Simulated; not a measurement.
A geometry optimisation was started from the structure below. Al(iBu)3, ligands placed rigidly round Al1: trigonal planar.

```xyz
40

Al     0.0416     0.2660    -0.4625
C      2.0608     0.2660    -0.4625
C      2.6343     0.8091     0.8561
C      2.3577    -0.1610     1.9985
C      2.0118     2.1617     1.1739
H      2.3885     0.9382    -1.2722
H      2.5495    -0.6944    -0.6778
H      3.7220     0.9379     0.7636
H      1.2790    -0.3046     2.0913
H      2.7415     0.2272     2.9411
H      2.8209    -1.1271     1.8105
H      0.9262     2.0425     1.2644
H      2.2108     2.8758     0.3777
H      2.3946     2.5674     2.1090
C     -0.9678     2.0144    -0.4625
C     -2.4354     1.9929    -0.0095
C     -2.5310     1.6472     1.4730
C     -3.2230     0.9759    -0.8267
H     -0.9329     2.3882    -1.4993
H     -0.4454     2.7862     0.1230
H     -2.8841     2.9847    -0.1655
H     -2.0755     0.6734     1.6435
H     -3.5695     1.6122     1.7980
H     -2.0080     2.3857     2.0762
H     -2.7456    -0.0062    -0.7365
H     -3.2441     1.2543    -1.8791
H     -4.2489     0.8959    -0.4732
C     -0.9684    -1.4834    -0.4625
C     -0.1962    -2.6874    -1.0197
C      0.9767    -3.0280    -0.1091
C      0.3087    -2.3751    -2.4223
H     -1.8785    -1.3573    -1.0706
H     -1.3343    -1.7491     0.5409
H     -0.8590    -3.5628    -1.0752
H      1.6480    -2.1701    -0.0579
H      1.5313    -3.8860    -0.4849
H      0.6295    -3.2550     0.8963
H      0.9244    -1.4701    -2.3880
H     -0.5215    -2.1951    -3.1011
H      0.9112    -3.1901    -2.8181
```
Charge 0, spin multiplicity 1.

Q: What does the optimisation end at, by B3LYP (VWN5)/def2-SVP, restricted?

A: After 25 energy evaluations the energy has fallen by 15.2 kcal/mol and the intended bonds are there, in a shape that is trigonal planar. The end point (C1): very flat minimum (lowest mode 17 cm⁻¹; its symmetry is not resolved).

Final geometry:
```xyz
40

Al     0.0058     0.2200    -0.5617
C      1.9772     0.4749    -0.3732
C      2.5874     0.9565     0.9673
C      2.2910    -0.0214     2.1123
C      2.1548     2.3805     1.3407
H      2.2593     1.1983    -1.1665
H      2.4698    -0.4713    -0.6637
H      3.6882     0.9815     0.8458
H      1.2054    -0.0771     2.3205
H      2.7842     0.2882     3.0491
H      2.6334    -1.0416     1.8746
H      1.0730     2.4338     1.5526
H      2.3680     3.0939     0.5276
H      2.6831     2.7331     2.2424
C     -1.1281     1.8572    -0.6689
C     -2.4879     1.9849     0.0573
C     -2.3380     1.8072     1.5746
C     -3.5558     1.0364    -0.5036
H     -1.2925     2.0109    -1.7576
H     -0.4817     2.7034    -0.3700
H     -2.8625     3.0145    -0.1071
H     -2.0038     0.7826     1.8256
H     -3.2927     1.9742     2.1012
H     -1.5987     2.5103     1.9934
H     -3.2941    -0.0207    -0.3288
H     -3.6824     1.1718    -1.5907
H     -4.5355     1.2160    -0.0295
C     -0.8702    -1.5387    -0.8914
C     -0.0998    -2.8230    -1.2699
C      0.8065    -3.3191    -0.1353
C      0.6851    -2.6539    -2.5785
H     -1.6272    -1.3276    -1.6732
H     -1.4825    -1.7366     0.0137
H     -0.8462    -3.6218    -1.4496
H      1.6075    -2.5948     0.0888
H      1.2899    -4.2754    -0.3970
H      0.2338    -3.4794     0.7936
H      1.4819    -1.8955    -2.4759
H      0.0251    -2.3358    -3.4033
H      1.1690    -3.5964    -2.8854
```

Bonds are judged by distance (1.2 times the sum of covalent radii, 1.32 for bridging hydrogen, 1.5 where pieces are held stiffly; atoms across a flat four-ring of two O, N, S or halogen bridges, and doubly bridged s-block atoms, are not joined).
